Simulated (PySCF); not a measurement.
Species: C2H11NSi2.
Atom-mapped SMILES: `[CH3:1][SiH:2]([CH3:3])[SiH2:4][NH2:5]` (hydrogens: H6, H7, H8 on C1; H9 on Si2; H10, H11, H12 on C3; H13, H14 on Si4; H15, H16 on N5)

The same species was optimised twice, with GFN2-xTB and with PBE0-D3(BJ)/def2-SVP (PySCF), and the same property calculations (PySCF, gas phase) were run on both structures.

```tsv
coordinate	GFN2-xTB	PBE0-D3(BJ)/def2-SVP	change
Si2–Si4 (Å)	2.313	2.345	+0.032
Si4–H14 (Å)	1.468	1.498	+0.030
Si4–H13 (Å)	1.480	1.508	+0.028
Si2–H9 (Å)	1.479	1.501	+0.022
C1–Si2 (Å)	1.906	1.886	-0.020
Si2–C3 (Å)	1.910	1.890	-0.020
Si4–N5 (Å)	1.729	1.747	+0.018
C3–H12 (Å)	1.087	1.102	+0.015
C1–H8 (Å)	1.086	1.101	+0.015
C3–H11 (Å)	1.087	1.102	+0.015
C1–H6 (Å)	1.087	1.101	+0.014
C3–H10 (Å)	1.086	1.101	+0.015
C1–H7 (Å)	1.087	1.101	+0.014
N5–H16 (Å)	1.007	1.015	+0.008
N5–H15 (Å)	1.008	1.015	+0.007
N5–Si4–H14 (°)	102.7	106.9	+4.2
C1–Si2–Si4 (°)	112.5	108.3	-4.2
Si2–Si4–H14 (°)	115.2	111.5	-3.7
C1–Si2–C3 (°)	106.8	110.2	+3.4
C3–Si2–Si4 (°)	113.0	109.9	-3.1
C1–Si2–H9 (°)	106.9	110.0	+3.1
N5–Si4–H13 (°)	113.1	115.6	+2.5
C3–Si2–H9 (°)	106.3	108.8	+2.5
C1–Si2–Si4–N5 (°)	64	60	-4
```

Rotational constants: A = 3825, B = 1745, C = 1575 MHz (GFN2-xTB) against A = 3714, B = 1795, C = 1621 MHz (PBE0-D3(BJ)/def2-SVP).

On the GFN2-xTB structure: lowest singlet, TDDFT (eV) 5.89 [CAM-B3LYP/def2-SVPD]; lowest triplet, Tamm–Dancoff (eV) 5.52 [CAM-B3LYP/def2-SVPD]; isotropic polarisability (au) 89.0 [CAM-B3LYP/def2-SVPD]; HOMO (eV) -8.59 [CAM-B3LYP/def2-SVPD]; LUMO (eV) 0.68 [CAM-B3LYP/def2-SVPD]; dipole (D) 1.24 [CAM-B3LYP/def2-SVPD]; HOMO (eV) -7.12 [PBE0/pcSseg-1]; LUMO (eV) 0.03 [PBE0/pcSseg-1]; dipole (D) 1.36 [PBE0/pcSseg-1]; GIAO shielding of C1/C3 (mean) (ppm) 192.2 [PBE0/pcSseg-1]; GIAO shielding of Si2 (ppm) 399.4 [PBE0/pcSseg-1]; GIAO shielding of Si4 (ppm) 401.6 [PBE0/pcSseg-1]; GIAO shielding of N5 (ppm) 273.2 [PBE0/pcSseg-1].

Problem. What do these properties become on the PBE0-D3(BJ)/def2-SVP structure?

Solution. 
| property | level | on GFN2-xTB | on PBE0-D3(BJ)/def2-SVP | change |
| --- | --- | --- | --- | --- |
| lowest singlet, TDDFT (eV) | CAM-B3LYP/def2-SVPD | 5.89 | 5.92 | +0.03 |
| lowest triplet, Tamm–Dancoff (eV) | CAM-B3LYP/def2-SVPD | 5.52 | 5.51 | -0.01 |
| isotropic polarisability (au) | CAM-B3LYP/def2-SVPD | 89.0 | 90.7 | +1.7 |
| HOMO (eV) | CAM-B3LYP/def2-SVPD | -8.59 | -8.45 | +0.14 |
| LUMO (eV) | CAM-B3LYP/def2-SVPD | 0.68 | 0.76 | +0.08 |
| dipole (D) | CAM-B3LYP/def2-SVPD | 1.24 | 1.35 | +0.11 |
| energy, GFN2-xTB geometry as zero (kcal/mol) | CAM-B3LYP/def2-SVPD | 0.0 | -2.0 | -2.0 |
| HOMO (eV) | PBE0/pcSseg-1 | -7.12 | -7.07 | +0.05 |
| LUMO (eV) | PBE0/pcSseg-1 | 0.03 | 0.21 | +0.18 |
| dipole (D) | PBE0/pcSseg-1 | 1.36 | 1.48 | +0.12 |
| energy, GFN2-xTB geometry as zero (kcal/mol) | PBE0/pcSseg-1 | 0.0 | -2.1 | -2.1 |
| GIAO shielding of C1/C3 (mean) (ppm) | PBE0/pcSseg-1 | 192.2 | 190.3 | -1.9 |
| GIAO shielding of Si2 (ppm) | PBE0/pcSseg-1 | 399.4 | 394.8 | -4.6 |
| GIAO shielding of Si4 (ppm) | PBE0/pcSseg-1 | 401.6 | 398.7 | -2.9 |
| GIAO shielding of N5 (ppm) | PBE0/pcSseg-1 | 273.2 | 270.3 | -2.9 |

The heavy atoms differ by 0.068 Å rms after alignment. Among all bonds Si2–Si4 changes most (+0.032 Å). Changes are differences of the printed values. Neither structure is proved a minimum here.

Shape of the structure used: `[CH3:1][SiH:2]([CH3:3])[SiH2:4][NH2:5]`: C1–Si2–Si4–N5 60°, H–N5–Si4–Si2 -169°, H–N5–Si4–Si2 55°.

Wall times with 16 atoms in the input: PBE0/pcSseg-1 NMR shielding (2 runs), 19 to 34 s each; PBE0-D3(BJ)/def2-SVP geometry optimisation, 44 s; TDDFT CAM-B3LYP/def2-SVPD (2 runs), 72 s to 1.8 min each. They ran on one thread of Arm Neoverse V2 or Intel Xeon at 2.7 GHz. This isn't a like-for-like benchmark. The hosts were shared with other jobs.
